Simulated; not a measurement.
Consider the formal exchange of groups at a C–C bond: `CC1=CB1` + `O[CH2][ZnH]` → `[CH3][Zn][CH2]O` + `B1C=C1`.

Computed with an electronic-structure code on PBE0-D4/def2-TZVP structures; ΔE is electronic, products minus reactants. CCSD(T)/CBS is the MP2 limit (def2-TZVPP, def2-QZVPP) plus CCSD(T) − MP2 in def2-TZVPP, frozen cores. This one scheme is used for every species. Functionals use def2-TZVPP. B3LYP here is the variant with VWN-RPA as its local correlation; programs differ in this. Scalar relativity is left out up to krypton. Each species was taken in one conformer, which may not be the lowest.

`CC1=CB1`:

Cartesian coordinates in Å:
```
C -0.054 -0.664 -1.150
C 0.017 0.006 0.161
C -0.040 1.236 0.714
B 0.153 0.106 1.624
H -0.175 0.035 -1.980
H 0.849 -1.258 -1.314
H -0.889 -1.370 -1.158
H -0.165 2.264 0.401
H 0.304 -0.356 2.703
```

`O[CH2][ZnH]`:

Cartesian coordinates in Å:
```
O 1.090 0.922 -0.484
C 0.178 0.365 0.472
Zn -0.728 -1.260 -0.192
H 0.581 1.291 -1.207
H -0.517 1.129 0.842
H 0.793 0.086 1.333
H -1.396 -2.533 -0.764
```

`[CH3][Zn][CH2]O`:

```xyz
10

C    -0.941    0.787    1.843
Zn   -0.265    0.203    0.116
C     0.483   -0.394   -1.612
O     1.802   -0.948   -1.499
H    -0.268    0.488    2.652
H    -1.924    0.354    2.047
H    -1.040    1.875    1.876
H     0.593    0.483   -2.257
H    -0.181   -1.078   -2.157
H     1.742   -1.770   -1.010
```

`B1C=C1`:

```xyz
6

B     0.202   -0.553   -0.693
C     0.440    0.003    0.644
C    -0.615    0.478   -0.042
H     0.464   -1.272   -1.593
H     0.922    0.147    1.601
H    -1.413    1.197    0.083
```

(1) Is it downhill or uphill in electronic energy at CCSD(T)/CBS, and by how much? (An estimate is asked.)

(2) What do these levels give: PBE-D4, PBE0-D4, ωB97X-V, ωB97M-V, B2PLYP, PBE, PBE0, B3LYP, SCS-MP2/def2-TZVPP, CCSD(T)/def2-TZVPP, HF/CBS(def2), MP2/CBS(def2)? (Best estimate.)

Largest T1 diagnostic among the species: 0.014.

Results:

(1) Computed: Downhill: ΔE = -0.12 eV.

(2) The program gave: PBE-D4 -0.03, PBE0-D4 -0.02, ωB97X-V -0.04, ωB97M-V -0.07, B2PLYP -0.09, PBE -0.05, PBE0 -0.03, B3LYP -0.06, SCS-MP2/def2-TZVPP -0.10, CCSD(T)/def2-TZVPP -0.09, HF/CBS(def2) 0.04, MP2/CBS(def2) -0.16 eV.

In def2-TZVPP, CCSD(T) changes the Hartree–Fock value by −0.14 eV (the triples alone add −0.02 eV) and MP2 changes it by −0.18 eV.

Wall-clock times of runs on species here (6 to 10 atoms): PBE-D4/def2-TZVPP single point (4 runs), 0.9 to 2.6 s each on 2 to 4 threads; wB97X-V/def2-TZVPP single point (4 runs), 2.6 to 8.5 s each on 2 to 4 threads; wB97M-V/def2-TZVPP single point (4 runs), 3.2 to 13 s each on 2 to 4 threads; PBE0-D4/def2-TZVP relaxation (4 runs), 4.5 to 22 s each on 2 to 4 threads; CCSD(T)/def2-TZVPP single point (2 runs), 2.7 to 46 s each on 2 threads; CCSD(T)/def2-QZVPP single point, 4.5 min on 2 threads. They ran on Arm Neoverse V1 or Arm Neoverse V2. The hosts were shared, and the program was a development build.
